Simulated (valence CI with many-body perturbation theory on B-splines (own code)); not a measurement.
# Questions on Ts34+

Computed by relativistic CI+MBPT: five valence electrons over a frozen Dirac-Fock core [Xe] 4f14 5d10, radial functions for each j: 7 s, 7 p, 7 d, 7 f, 4 g, 2 h, with the one-electron correlation potential Σ1, the two-electron term Σ2, the three-electron term Σ3, Breit, model QED; selected CI, second order for the rest, scaled by the run's own slope (own B-spline code, finite nucleus).

The last digits are not significant, and no measured levels were compared; by estimate large intervals hold to a few tenths of a per cent, small ones and those within an open d or f shell to about a per cent. Core correlation moves these levels by up to 20000 cm⁻¹, and in measured spectra 5 to 20 % of such shifts remained as error; rates that hang on mixing are uncertain with them. Among the levels kept, up to 340 cm⁻¹ of a level comes from second order outside the variational space, and about a tenth of that is noise between levels of different J, which matters for small intervals. The start configuration was taken from a lighter ion of the sequence.

Levels are named by their leading jj configuration (3d3/2^4 stands for four electrons in 3d with j = 3/2), which in mixed levels can hold well under half, so a name can repeat and another be missing.

Rates and lifetimes use the calculated energies. Strong lines usually hold to 10 to 20 %, long lifetimes can be off by a factor of two.

Question: What is the ground level?

Answer: (5f5/2^5) J=5/2, composition 35 % 5f⁵ ⁴G° + 21 % 5f⁵ ²F° + 17 % 5f⁵ ⁶H°, g = 0.755.

Question: Where does the other parity begin?

Answer: At (5f5/2^4 6s) J=7/2, 107940 cm⁻¹.

Question: How well does LS coupling describe the low levels?

Answer: Among the lowest 20 levels the leading LS term, summed over configurations, holds 29 % on average. For single configurations the figures are 29 % in LS and 92 % in jj coupling. Terms mix most in the J = 9/2 level at 124260 cm⁻¹, where the leading one holds 17 %.

Question: What is the ionisation energy?

Answer: 1041.8 eV.

Question: Name the longest-lived excited levels whose lifetime is computed, and their main decay.

Answer: (5f5/2^3 5f7/2^2) J=21/2 at 200750 cm⁻¹ lives 54.1 s, mostly by M1 to (5f5/2^3 5f7/2^2) J=19/2; (5f5/2^4 5f7/2) J=11/2 at 105750 cm⁻¹ lives 254 ms, mostly by M1 to (5f5/2^4 5f7/2) J=9/2. The lifetime of (5f5/2^4 5f7/2) J=15/2 is too uncertain to give, and may be longer.

Time and hardware: the run behind this took 25 min of wall time on one thread of Intel Xeon at 2.3 GHz. The host was shared, so the time is rough.
